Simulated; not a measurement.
Values are calculated unless marked as measured or tabulated.
In4+, 45 electrons, occupied as [Ar] 3d10 4s1 4p6 4d10 (not the ground configuration).

Code: a radial shooting solver on a logarithmic mesh with Libxc functionals. Model: Dirac Kohn-Sham, LDA (Slater exchange, Perdew-Wang correlation), spin-unpolarised, spherical densities, finite nucleus; Fermi nuclear charge, rms radius 4.6156 fm.

Energy parts (hartree):
part                        energy
total                  -5870.04353
kinetic                 6165.64768
electron-nucleus      -14166.00448
Hartree                 2283.28443
exchange-correlation    -152.97116

Orbitals (lengths in bohr, moments of r in powers of bohr; <r^-3> diverges for s and p1/2; r(max) is where P^2 peaks; r(90%) holds 90 % of the orbital's charge):
orbital,occ.,eigenvalue (hartree),r(90%),<r^4>,r(max),<r^-3>,small-component weight
1s1/2,2,-1020.041,0.0534,3.730e-06,0.01924,-,3.23e-02
2s1/2,2,-154.3715,0.199,0.0006521,0.1088,-,6.81e-03
2p1/2,2,-144.1839,0.178,0.0004211,0.08384,-,6.83e-03
2p3/2,4,-136.4438,0.185,0.0004916,0.08828,4016,6.54e-03
3s1/2,2,-30.84409,0.514,0.02968,0.3161,-,1.95e-03
3p1/2,2,-26.72408,0.512,0.02892,0.3022,-,1.90e-03
3p3/2,4,-25.32544,0.527,0.03268,0.3124,739.0,1.82e-03
3d3/2,4,-18.00541,0.509,0.02835,0.2562,115.4,1.70e-03
3d5/2,6,-17.71850,0.514,0.02946,0.2591,108.0,1.68e-03
4s1/2,1,-6.23316,1.22,0.9500,0.7666,-,5.30e-04
4p1/2,2,-4.87056,1.31,1.251,0.7940,-,4.73e-04
4p3/2,4,-4.61552,1.35,1.421,0.8185,134.8,4.48e-04
4d3/2,4,-2.47067,1.68,3.373,0.9066,14.85,3.16e-04
4d5/2,6,-2.43457,1.70,3.520,0.9159,13.78,3.10e-04

The highest occupied level is 4d5/2 at -66.248 eV. The electron density at the nucleus is 1.736e+05 e/bohr^3. The density falls to 0.001 e/bohr^3 at r = 2.81 bohr. Summed over all electrons, <r^2> = 23.11 bohr^2, which gives a Langevin (diamagnetic) susceptibility term of -18.3 x 10^-6 cm^3/mol.

Time and hardware: the run behind this took 0.11 s on one thread (processor not recorded).
